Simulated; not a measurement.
# Cost against result

The pair of C₂H₂ (SMILES C#C, atoms 1–4) and SiH₃F (SMILES [SiH3]F, atoms 5–9), both closed shells, in one local arrangement (a lower one may exist), relaxed at PBE0-D4/def2-TZVP:

```
atom    x (Å)    y (Å)    z (Å)
  C1   0.1993  -0.7338  -1.7900
  C2   0.1698   0.3186  -2.3606
  H3   0.2230  -1.6585  -1.2611
  H4   0.1445   1.2497  -2.8764
 Si5  -0.1508   0.2095   1.6608
  F6  -0.0081  -1.3467   1.2942
  H7   1.0647   0.9158   1.1982
  H8  -0.2780   0.3060   3.1350
  H9  -1.3643   0.7397   1.0000
```

Interaction energies are counterpoise-corrected; the time is that of the whole pair.

Basis: as named in each row; cores frozen in the correlated methods. B3LYP uses VWN-RPA correlation. Extrapolation: Hartree–Fock as exp(−7.88 √X), correlation as X^−2.97.

Times are rough, for one single point on 4 threads of a shared host (Arm Neoverse V1).

The estimate by CCSD(T) at an estimated basis limit (MP2 extrapolated from triple and quadruple zeta, plus CCSD(T) − MP2 in triple zeta) is -1.88 kcal/mol.

```tsv
method	basis	time (s)	interaction energy (kcal/mol)	method less estimate
HF	STO-3G	under 1	0.19	2.07
PBE-D4	STO-3G	under 1	-1.23	0.65
SPW92	def2-SVP	under 1	-2.62	-0.74
PBE-D4	def2-SVP	under 1	-2.00	-0.12
PBE0-D4	def2-SVP	under 1	-2.06	-0.18
B3LYP-D4	6-31G	under 1	-2.47	-0.59
revPBE-D4	def2-TZVPPD	2	-1.90	-0.02
CCSD(T)	def2-SVP	2	-0.71	1.17
BLYP-D4	def2-TZVPPD	2	-1.85	0.03
PBE-D4	def2-TZVPPD	2	-2.12	-0.24
PBE0-D4	def2-TZVPPD	2	-2.13	-0.25
B3LYP-D4	def2-TZVPPD	2	-2.06	-0.18
HSE06-D4	def2-TZVPPD	2	-2.11	-0.23
wB97M-V	def2-SVP	3	-1.80	0.08
r2SCAN-D4	def2-TZVPPD	4	-2.03	-0.15
B2PLYP	def2-TZVPPD	5	-0.94	0.95
wB97X-V	def2-TZVPPD	6	-2.00	-0.12
B97M-V	def2-TZVPPD	6	-1.96	-0.08
wB97M-V	def2-TZVPPD	7	-1.99	-0.11
MP2	def2-QZVPPD	14	-1.80	0.08
CCSD(T)	def2-TZVPPD	93	-1.62	0.26
```

No T1 diagnostic of these runs exceeds 0.014.
